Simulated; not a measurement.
Ionisation of neutral rutherfordium, [Rn] 5f14 6d2 7s2, to [Rn] 5f14 6d1 7s2 as the strength of local exchange is varied. Method: scalar-relativistic Kohn-Sham, Slater X-alpha exchange (alpha = 2/3 is LDA exchange), no correlation, spin-polarised, spherical densities, point nucleus; open shells are filled with parallel spins first (spin-orbit coupling, left out, can overturn this in heavy ions); computed with a radial shooting solver on a logarithmic mesh with Libxc functionals.

alpha	E(Rf) (hartree)	exchange (hartree)	IE (eV)	-e of the level emptied (eV)	<r> of it (bohr)
0.658	-38487.5542	-556.3792	5.076	1.772 (6d)	2.890
0.667	-38495.2478	-564.1096	5.158	1.837 (6d)	2.873
0.673	-38500.3778	-569.2649	5.213	1.880 (6d)	2.862
0.852	-38653.7574	-723.7244	6.980	3.336 (6d)	2.596
0.87	-38669.2169	-739.3269	7.171	3.499 (6d)	2.575
1.025	-38802.6114	-874.2134	8.904	5.016 (6d)	2.412
1.047	-38821.5841	-893.4356	9.163	5.247 (6d)	2.392

NIST Atomic Spectra Database: 6.02 +/- 0.04 eV (theoretical). The Delta-SCF value meets it near alpha = 0.75. Open shells are spherical and high-spin; term and fine-structure splittings are not resolved. Spin-orbit splitting is averaged out at the scalar-relativistic level.

Timing: 14 timed runs behind this took 0.41 to 0.48 s of wall time each (median 0.43 s), on one thread (processor not recorded).
